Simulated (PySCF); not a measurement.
PySCF input file for C4H9FSi, SMILES C(=C/[SiH2]CC)/F, PBE/def2-TZVP. Geometry optimised at PBE0-D3(BJ)/def2-SVP. The structure was generated by enumeration; whether it is a known compound was not checked. The values are those of a single conformer.

```python
import numpy as np
from pyscf import gto, scf, dft, lo
from pyscf.data import radii
from pyscf.prop.polarizability import rks as pol

mol = gto.M(
    atom='''
    C    -3.19447016    0.07855770   -0.12867633
    C    -1.87156605   -0.50244307   -0.61897833
    Si   -0.34817639    0.23244750    0.21275935
    C     1.19144463   -0.57602754   -0.48959355
    C     2.42802391   -0.26698770   -0.11073177
    F     2.67261379    0.65911209    0.81573281
    H    -3.24868954    1.16501268   -0.30306690
    H    -4.05652858   -0.37809421   -0.63989281
    H    -3.33177221   -0.08355385    0.95234459
    H    -1.76291126   -0.35428464   -1.70793582
    H    -1.84552501   -1.59504863   -0.46044676
    H    -0.41770745    0.01179293    1.69228109
    H    -0.30432732    1.71158437   -0.01646522
    H     1.11270859   -1.35204625   -1.25801456
    H     3.35510438   -0.71023257   -0.49115015
    ''',
    basis='def2-TZVP',
    charge=0,
    spin=0,
    max_memory=1600,
    verbose=4,
)
mf = dft.RKS(mol, xc='pbe').density_fit(auxbasis='def2-universal-jkfit')
mf.grids.level = 3
mf.conv_tol = 1e-10
mf.max_cycle = 100
mf.kernel()
mf.analyze()

# [left out here: the lines that compute and print the populations, bond orders and multipoles]
```

Log of the run:

```
[...]
MO #229 energy= 6.71897056689884   occ= 0
MO #230 energy= 6.72579140998346   occ= 0
MO #231 energy= 6.8270415074236    occ= 0
MO #232 energy= 6.86405735226289   occ= 0
MO #233 energy= 7.0830118265143    occ= 0
MO #234 energy= 7.21914615629947   occ= 0
MO #235 energy= 7.30760911618278   occ= 0
MO #236 energy= 8.16107803698984   occ= 0
MO #237 energy= 8.24984936610414   occ= 0
MO #238 energy= 8.58715978553843   occ= 0
MO #239 energy= 8.70514128930189   occ= 0
MO #240 energy= 8.81988847867677   occ= 0
MO #241 energy= 11.3797119330465   occ= 0
MO #242 energy= 21.8081754175014   occ= 0
MO #243 energy= 22.0089630740511   occ= 0
MO #244 energy= 22.1018947374018   occ= 0
MO #245 energy= 22.4394177124236   occ= 0
MO #246 energy= 56.6497087399766   occ= 0
 ** Mulliken pop on meta-lowdin orthogonal AOs  **
 ** Mulliken pop  **
pop of  0 C 1s            1.99985
pop of  0 C 2s            1.02996
pop of  0 C 3s            0.00210
pop of  0 C 4s            0.00071
pop of  0 C 5s            0.00001
pop of  0 C 2px           1.05052
pop of  0 C 2py           1.11816
pop of  0 C 2pz           1.12270
pop of  0 C 3px           0.00217
pop of  0 C 3py           0.00177
pop of  0 C 3pz           0.00175
pop of  0 C 4px           0.00056
pop of  0 C 4py           0.00029
pop of  0 C 4pz           0.00029
pop of  0 C 3dxy          0.00048
pop of  0 C 3dyz          0.00033
pop of  0 C 3dz^2         0.00105
pop of  0 C 3dxz          0.00047
pop of  0 C 3dx2-y2       0.00096
pop of  0 C 4dxy          0.00016
pop of  0 C 4dyz          0.00003
pop of  0 C 4dz^2         0.00020
pop of  0 C 4dxz          0.00019
pop of  0 C 4dx2-y2       0.00019
pop of  0 C 4f-3          0.00071
pop of  0 C 4f-2          0.00004
pop of  0 C 4f-1          0.00018
pop of  0 C 4f+0          0.00080
pop of  0 C 4f+1          0.00006
pop of  0 C 4f+2          0.00006
pop of  0 C 4f+3          0.00002
pop of  1 C 1s            1.99985
pop of  1 C 2s            1.05318
pop of  1 C 3s            0.00146
pop of  1 C 4s            0.00189
pop of  1 C 5s            0.00014
pop of  1 C 2px           1.10490
pop of  1 C 2py           1.12408
pop of  1 C 2pz           1.13117
pop of  1 C 3px           0.00139
pop of  1 C 3py           0.00151
pop of  1 C 3pz           0.00151
pop of  1 C 4px           0.00053
pop of  1 C 4py           0.00033
pop of  1 C 4pz           0.00032
pop of  1 C 3dxy          0.00062
pop of  1 C 3dyz          0.00042
pop of  1 C 3dz^2         0.00068
pop of  1 C 3dxz          0.00072
pop of  1 C 3dx2-y2       0.00065
pop of  1 C 4dxy          0.00018
pop of  1 C 4dyz          0.00004
pop of  1 C 4dz^2         0.00040
pop of  1 C 4dxz          0.00017
pop of  1 C 4dx2-y2       0.00040
pop of  1 C 4f-3          0.00074
pop of  1 C 4f-2          0.00003
pop of  1 C 4f-1          0.00018
pop of  1 C 4f+0          0.00083
pop of  1 C 4f+1          0.00005
pop of  1 C 4f+2          0.00006
pop of  1 C 4f+3          0.00003
pop of  2 Si 1s           1.99998
pop of  2 Si 2s           1.99956
pop of  2 Si 3s           1.05653
pop of  2 Si 4s           0.00318
pop of  2 Si 5s           0.00028
pop of  2 Si 2px          1.99978
pop of  2 Si 2py          1.99978
pop of  2 Si 2pz          1.99978
pop of  2 Si 3px          0.67671
pop of  2 Si 3py          0.81189
pop of  2 Si 3pz          0.81288
pop of  2 Si 4px          0.00630
pop of  2 Si 4py          0.00675
pop of  2 Si 4pz          0.00679
pop of  2 Si 5px          0.00134
pop of  2 Si 5py          0.00065
pop of  2 Si 5pz          0.00064
pop of  2 Si 6px          0.00015
pop of  2 Si 6py          0.00009
pop of  2 Si 6pz          0.00009
pop of  2 Si 3dxy         0.00454
pop of  2 Si 3dyz         0.00206
pop of  2 Si 3dz^2        0.00767
pop of  2 Si 3dxz         0.00466
pop of  2 Si 3dx2-y2      0.00566
pop of  2 Si 4dxy         0.00109
pop of  2 Si 4dyz         0.00032
pop of  2 Si 4dz^2        0.00285
pop of  2 Si 4dxz         0.00104
pop of  2 Si 4dx2-y2      0.00299
pop of  2 Si 4f-3         0.00077
pop of  2 Si 4f-2         0.00011
pop of  2 Si 4f-1         0.00019
pop of  2 Si 4f+0         0.00082
pop of  2 Si 4f+1         0.00006
pop of  2 Si 4f+2         0.00016
pop of  2 Si 4f+3         0.00008
pop of  3 C 1s            1.99985
pop of  3 C 2s            1.06232
pop of  3 C 3s            0.00292
pop of  3 C 4s            0.00157
pop of  3 C 5s            0.00016
pop of  3 C 2px           1.12312
pop of  3 C 2py           1.10651
pop of  3 C 2pz           1.10148
pop of  3 C 3px           0.00346
pop of  3 C 3py           0.00396
pop of  3 C 3pz           0.00404
pop of  3 C 4px           0.00112
pop of  3 C 4py           0.00055
pop of  3 C 4pz           0.00057
pop of  3 C 3dxy          0.00080
pop of  3 C 3dyz          0.00171
pop of  3 C 3dz^2         0.00049
pop of  3 C 3dxz          0.00082
pop of  3 C 3dx2-y2       0.00107
pop of  3 C 4dxy          0.00037
pop of  3 C 4dyz          0.00030
pop of  3 C 4dz^2         0.00018
pop of  3 C 4dxz          0.00034
pop of  3 C 4dx2-y2       0.00038
pop of  3 C 4f-3          0.00059
pop of  3 C 4f-2          0.00025
pop of  3 C 4f-1          0.00040
pop of  3 C 4f+0          0.00036
pop of  3 C 4f+1          0.00020
pop of  3 C 4f+2          0.00065
pop of  3 C 4f+3          0.00035
pop of  4 C 1s            1.99986
pop of  4 C 2s            0.96822
pop of  4 C 3s            0.00621
pop of  4 C 4s            0.00062
pop of  4 C 5s            0.00013
pop of  4 C 2px           1.10099
pop of  4 C 2py           0.85542
pop of  4 C 2pz           0.85401
pop of  4 C 3px           0.00713
pop of  4 C 3py           0.00622
pop of  4 C 3pz           0.00628
pop of  4 C 4px           0.00098
pop of  4 C 4py           0.00038
pop of  4 C 4pz           0.00037
pop of  4 C 3dxy          0.00189
pop of  4 C 3dyz          0.00152
pop of  4 C 3dz^2         0.00319
pop of  4 C 3dxz          0.00187
pop of  4 C 3dx2-y2       0.00281
pop of  4 C 4dxy          0.00026
pop of  4 C 4dyz          0.00015
pop of  4 C 4dz^2         0.00011
pop of  4 C 4dxz          0.00024
pop of  4 C 4dx2-y2       0.00021
pop of  4 C 4f-3          0.00046
pop of  4 C 4f-2          0.00062
pop of  4 C 4f-1          0.00041
pop of  4 C 4f+0          0.00034
pop of  4 C 4f+1          0.00021
pop of  4 C 4f+2          0.00054
pop of  4 C 4f+3          0.00030
pop of  5 F 1s            1.99995
pop of  5 F 2s            1.82609
pop of  5 F 3s            0.00430
pop of  5 F 4s            0.00057
pop of  5 F 5s            0.00002
pop of  5 F 2px           1.94257
pop of  5 F 2py           1.72265
pop of  5 F 2pz           1.72169
pop of  5 F 3px           0.00357
pop of  5 F 3py           0.00178
pop of  5 F 3pz           0.00172
pop of  5 F 4px           0.00009
pop of  5 F 4py           0.00012
pop of  5 F 4pz           0.00012
pop of  5 F 3dxy          0.00077
pop of  5 F 3dyz          0.00308
pop of  5 F 3dz^2         0.00131
pop of  5 F 3dxz          0.00077
pop of  5 F 3dx2-y2       0.00108
pop of  5 F 4dxy          0.00008
pop of  5 F 4dyz          0.00037
pop of  5 F 4dz^2         0.00010
pop of  5 F 4dxz          0.00008
pop of  5 F 4dx2-y2       0.00010
pop of  5 F 4f-3          0.00002
pop of  5 F 4f-2          0.00006
pop of  5 F 4f-1          0.00011
pop of  5 F 4f+0          0.00004
pop of  5 F 4f+1          0.00002
pop of  5 F 4f+2          0.00010
pop of  5 F 4f+3          0.00002
pop of  6 H 1s            0.87936
pop of  6 H 2s            0.00346
pop of  6 H 3s            0.00235
pop of  6 H 2px           0.00007
pop of  6 H 2py           0.00056
pop of  6 H 2pz           0.00008
pop of  7 H 1s            0.87754
pop of  7 H 2s            0.00357
pop of  7 H 3s            0.00234
pop of  7 H 2px           0.00039
pop of  7 H 2py           0.00014
pop of  7 H 2pz           0.00016
pop of  8 H 1s            0.87937
pop of  8 H 2s            0.00346
pop of  8 H 3s            0.00235
pop of  8 H 2px           0.00008
pop of  8 H 2py           0.00008
pop of  8 H 2pz           0.00055
pop of  9 H 1s            0.87413
pop of  9 H 2s            0.00370
pop of  9 H 3s            0.00233
pop of  9 H 2px           0.00013
pop of  9 H 2py           0.00009
pop of  9 H 2pz           0.00053
pop of  10 H 1s           0.87417
pop of  10 H 2s           0.00370
pop of  10 H 3s           0.00233
pop of  10 H 2px          0.00013
pop of  10 H 2py          0.00053
pop of  10 H 2pz          0.00010
pop of  11 H 1s           1.08603
pop of  11 H 2s           0.00289
pop of  11 H 3s           0.00074
pop of  11 H 2px          0.00010
pop of  11 H 2py          0.00010
pop of  11 H 2pz          0.00300
pop of  12 H 1s           1.08595
pop of  12 H 2s           0.00289
pop of  12 H 3s           0.00074
pop of  12 H 2px          0.00011
pop of  12 H 2py          0.00299
pop of  12 H 2pz          0.00010
pop of  13 H 1s           0.85011
pop of  13 H 2s           0.00435
pop of  13 H 3s           0.00257
pop of  13 H 2px          0.00006
pop of  13 H 2py          0.00047
pop of  13 H 2pz          0.00047
pop of  14 H 1s           0.86808
pop of  14 H 2s           0.00615
pop of  14 H 3s           0.00323
pop of  14 H 2px          0.00076
pop of  14 H 2py          0.00036
pop of  14 H 2pz          0.00034
 [note: PySCF takes these on meta-Lowdin orbitals]
 ** Mulliken atomic charges  **
charge of    0C =     -0.33678
charge of    1C =     -0.42844
charge of    2Si =      0.58179
charge of    3C =     -0.42088
charge of    4C =      0.17804
charge of    5F =     -0.23336
charge of    6H =      0.11412
charge of    7H =      0.11585
charge of    8H =      0.11411
charge of    9H =      0.11908
charge of   10H =      0.11904
charge of   11H =     -0.09286
charge of   12H =     -0.09278
charge of   13H =      0.14197
charge of   14H =      0.12109
Dipole moment(X, Y, Z, Debye): -0.23056, -1.26046, -1.26202
Mulliken charges [-0.3522 -0.2894  0.2233 -0.2674  0.067  -0.1484  0.1224  0.1205  0.1224
  0.1141  0.1139 -0.0297 -0.0297  0.1239  0.1093] spin [0. 0. 0. 0. 0. 0. 0. 0. 0. 0. 0. 0. 0. 0. 0.]
lowdin charges [-0.3401 -0.4172  0.2917 -0.3132 -0.318   0.2049  0.1239  0.12    0.1239
  0.1444  0.1444 -0.0211 -0.021   0.1533  0.1242] spin [0. 0. 0. 0. 0. 0. 0. 0. 0. 0. 0. 0. 0. 0. 0.]
meta_lowdin charges [-0.3368 -0.4284  0.5818 -0.4209  0.178  -0.2334  0.1141  0.1159  0.1141
  0.1191  0.119  -0.0929 -0.0928  0.142   0.1211] spin [0. 0. 0. 0. 0. 0. 0. 0. 0. 0. 0. 0. 0. 0. 0.]
IAO charges [-0.4212 -0.5374  0.7332 -0.5022  0.1613 -0.2438  0.1428  0.1448  0.1428
  0.1478  0.1477 -0.1192 -0.1191  0.1717  0.1507] spin [0. 0. 0. 0. 0. 0. 0. 0. 0. 0. 0. 0. 0. 0. 0.]
bond order C1-C2: Mayer 1.007, Wiberg (Lowdin) 1.333
bond order C1-Si3: Mayer 0.024, Wiberg (Lowdin) 0.167
bond order C2-Si3: Mayer 1.021, Wiberg (Lowdin) 1.141
bond order Si3-C4: Mayer 0.964, Wiberg (Lowdin) 1.105
bond order Si3-C5: Mayer 0.059, Wiberg (Lowdin) 0.259
bond order C4-C5: Mayer 1.858, Wiberg (Lowdin) 2.141
bond order C4-F6: Mayer -0.008, Wiberg (Lowdin) 0.195
bond order C5-F6: Mayer 1.101, Wiberg (Lowdin) 1.789
bond order C1-H7: Mayer 0.968, Wiberg (Lowdin) 0.904
bond order C1-H8: Mayer 0.962, Wiberg (Lowdin) 0.905
bond order C1-H9: Mayer 0.968, Wiberg (Lowdin) 0.904
bond order C2-H10: Mayer 0.931, Wiberg (Lowdin) 0.841
bond order C2-H11: Mayer 0.931, Wiberg (Lowdin) 0.841
bond order Si3-H12: Mayer 0.935, Wiberg (Lowdin) 0.906
bond order Si3-H13: Mayer 0.935, Wiberg (Lowdin) 0.906
bond order C4-H14: Mayer 0.906, Wiberg (Lowdin) 0.819
bond order C5-H14: Mayer 0.026, Wiberg (Lowdin) 0.137
bond order C4-H15: Mayer -0.031, Wiberg (Lowdin) 0.110
bond order C5-H15: Mayer 0.976, Wiberg (Lowdin) 0.872
dipole / D [-0.2306 -1.2605 -1.262 ] traceless quadrupole (Buckingham) / D A [[ 3.463  -3.0529 -2.6198]
 [-3.0529 -1.5332  0.9358]
 [-2.6198  0.9358 -1.9298]]
ESP charges [-0.4364 -0.0345  0.4316 -0.479   0.108  -0.1225  0.1132  0.1181  0.1134
  0.0512  0.0491 -0.1021 -0.102   0.1685  0.1234]
Isotropic polarizability 78.578308343
Polarizability anisotropy 36.3116779546
```

The run converged.

Cost: roughly 2.4 core-minutes.
